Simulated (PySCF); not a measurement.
# Structure from 2D NMR

Compound of formula C₄H₁₀N₂OSi₃. Correlations simulated from computed shifts and the bond graph:

HSQC (one-bond C–H):
```csv
δH,δC
2.16,23.8
1.03,-11.4
0.50,-11.4
```

COSY cross peaks (H two or three bonds apart, from the bond graph; peaks can be absent where the dihedral angle is near 90°):
```csv
δH,δH
4.99,4.84
4.99,1.03
4.99,0.50
4.84,1.03
4.84,0.50
1.03,0.50
```

HMBC (two and three bonds, from the bond graph):
```csv
δH,δC
4.99,"125.8, -11.4"
4.84,"125.8, -11.4"
2.16,181.1
```

Carbons without hydrogens: δ 181.1, 125.8.

[PySCF: shielding tensors at PBE0/pcSseg-1 (GIAO); GFN2-xTB structure; non-relativistic; one computed conformer; fast rotation and ring inversion assumed for equivalent nuclei; in vacuum]

References, each an isolated molecule treated in the same way: $^{1}$H (31.72 ppm), $^{13}$C (186.93 ppm) vs TMS.

Exchangeable hydrogens are left out of these lists.

Problem. Work out the connectivity.

Solution. SMILES N(C(C)=O)[Si]1(C#N)[SiH2]C[SiH2]1.

Atom-mapped SMILES (the numbers label the heavy atoms): `[CH3:1][C:2](=[O:3])[NH:4][Si:5]1([C:6]#[N:7])[SiH2:8][CH2:9][SiH2:10]1`. Each H is labelled by its parent atom.

δC 181.1 is C2, an amide carbonyl carbon. δC 125.8 is C6, a nitrile carbon. δC 23.8 is C1, a methyl carbon α to a carbonyl (δH 2.16). δC -11.4 is C9, an sp3 CH2 bonded to 2 Si (δH 1.03, 0.50). HMBC from δH 4.99 reaches the proton-free carbon C6. HMBC from δH 4.84 reaches the proton-free carbon C6. HMBC from δH 2.16 reaches the proton-free carbon C2. COSY links 4.99–4.84, 4.99–1.03, 4.99–0.50, 4.84–1.03, 4.84–0.50, 1.03–0.50.

The shifts were computed for this structure.

OH/NH shifts are gas-phase values; hydrogen bonding in solution moves them, usually downfield. Shifts are as computed. Against solution values, carbons near 30 ppm lie about +3 ppm off and those near 130 ppm about +5 ppm. Of 1211 compounds with measured shifts, 218 miss one by over three times the rms of a fit or turn the order of signals round; such compounds aren't used in these exercises. Hydrogen bonding in solution deshields acid and N–H amide carbonyl carbons by as much as 10 ppm beyond these values.

Time and hardware: the PBE0/pcSseg-1 NMR shielding run behind this (20 atoms in its input) needed 63 s of wall time on one thread of Arm Neoverse V2, with a peak memory of 1.1 GiB. The host was shared with other jobs.
